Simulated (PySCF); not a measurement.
# (HZn-mu-Br)2: computed shieldings and shifts

(HZn-mu-Br)2, Br2H2Zn2, point group D2h.

Bonds: Zn1-Br3 2.459 Å, Zn1-Br6 2.467 Å, Br3-Zn4 2.467 Å, Zn4-Br6 2.459 Å. Zn1 carries H2; Zn4 carries H5.

GIAO calculations in PySCF on the PBE0-D3(BJ)/def2-SVP structure: isolated species, non-relativistic, equivalent atoms averaged; basis pcSseg-1 (pcSseg-2 on Zn).

Q: Give the isotropic shieldings (ppm) with B3LYP, PBE, PBE0.

A: 
```tsv
atoms	environment	B3LYP	PBE	PBE0
Br3/Br6	bromine bonded to 2 Zn	2462	2372	2519
Zn1/Zn4	Zn bonded to 2 Br, H	1612	1556	1636
H2/H5	hydrogen on a Zn bonded to 2 Br	26.38	26.02	26.34
HOMO–LUMO gap (eV)	–	7.27	5.70	7.78
```

Q: And the chemical shifts, against references computed in the same way?

A: 
```
  atoms  nucleus, reference  B3LYP   PBE  PBE0
Br3/Br6           ⁷⁹Br, HBr     82   180    65
  H2/H5             ¹H, TMS   5.00  5.18  4.93
```

Q: Which part of the shielding of Br3/Br6 depends on the functional?

A: Diamagnetic: B3LYP 3124, PBE 3123, PBE0 3124 ppm; paramagnetic: B3LYP -662, PBE -751, PBE0 -605 ppm. The diamagnetic part, set mainly by inner electrons, hardly moves; the paramagnetic part goes with low-lying magnetically allowed excitations and carries the spread.

Relativistic effects, spin–orbit coupling among them, are left out; they matter for Br and for the light atoms bonded to it.

Wall-clock times with 6 atoms in the input: B3LYP/pcSseg-1 Zn:pcSseg-2 NMR shielding, 87 s; PBE/pcSseg-1 Zn:pcSseg-2 NMR shielding, 1.7 min; PBE0/pcSseg-1 Zn:pcSseg-2 NMR shielding, 2 min. They ran on one thread of Intel Xeon at 2.5 GHz. Each time covers all that its run computed. The hosts were shared with other jobs.
